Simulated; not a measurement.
Reactions of `N[Si](O)(S)Cl`.

Program: an electronic-structure code. Geometries: PBE0-D4/def2-TZVP. ΔE: electronic, gas phase. CCSD(T)/CBS is the MP2 limit (def2-TZVPP, def2-QZVPP) plus CCSD(T) − MP2 in def2-TZVPP, frozen cores. This one scheme is used for every species. Elements past krypton have def2 core potentials. For Br, Ga, In outer-core shells are correlated without core-valence functions, which leaves a few kJ/mol of doubt a bond. Scalar relativity is left out up to krypton. Each species was taken in one conformer, which may not be the lowest.

```
                                                                             reaction  CCSD/CBS(def2) (kcal/mol)
                          `N[Si](O)(S)Cl` + `CB(Cl)Br` → `C[Si](O)(S)Cl` + `NB(Cl)Br`                      -13.4
`N[Si](O)(S)Cl` + `[NH2][Ga]([NH2])[Br]` → `O[Si](S)(Cl)Br` + `[NH2][Ga]([NH2])[NH2]`                       19.8
                                       `N[Si](O)(S)Cl` + HCl → `N[Si](O)(Cl)Cl` + H₂S                       -9.5
                        `N[Si](O)(S)Cl` + `C=CB(F)CC` → `C=C[Si](N)(O)Cl` + `CCB(F)S`                        0.8
     `N[Si](O)(S)Cl` + `[OH][In]([OH])[Cl]` → `N[Si](O)(Cl)Cl` + `[OH][In]([OH])[SH]`                       -4.1
  `N[Si](O)(S)Cl` + `[SiH3][SiH2]O[SiH2]S` → `O[Si](S)(S)Cl` + `N[SiH2]O[SiH2][SiH3]`                        1.7
                                  `N[Si](O)(S)Cl` + SiH₄ → `O[Si]([SiH3])(S)Cl` + NH₃                       17.7
                         `N[Si](O)(S)Cl` + `C=C[SiH3]` → `N[SiH](O)S` + `C=C[SiH2]Cl`                        2.1
                                        `N[Si](O)(S)Cl` + H–F → `N[Si](O)(F)Cl` + H₂S                      -22.5
                                       `N[Si](O)(S)Cl` + HBr → `O[Si](S)(Cl)Br` + NH₃                       -5.2
```

Question: Give the CCSD(T)/CBS values in the same order. (Best estimate.)

Answer: the program gave: -13.6, 19.2, -9.1, 0.5, -4.2, 1.4, 17.0, 2.3, -21.3, -5.7 kcal/mol.

Largest T1 diagnostic: 0.016, for `[OH][In]([OH])[SH]`.

Wall times of runs on species here (2 to 14 atoms): PBE0-D4/def2-TZVPP single point (27 runs), 0.15 to 6 s each on 2 to 4 threads, plus one NVIDIA H100 GPU for 2 of the runs; MP2/def2-QZVPP single point (18 runs), 4.1 to 45 s each on 2 to 4 threads, plus one NVIDIA H100 GPU for 2 of the runs; PBE0-D4/def2-TZVP relaxation (27 runs), 0.6 s to 2.5 min each on 2 to 4 threads, plus one NVIDIA H100 GPU for 3 of the runs; PBE0-D4/def2-TZVP vibrational analysis (20 runs), 1.2 s to 3.1 min each on 2 to 4 threads. They ran on various AMD EPYC and Arm Neoverse processors (where recorded). Some hosts and some GPUs were shared with other jobs. The program was a development build.
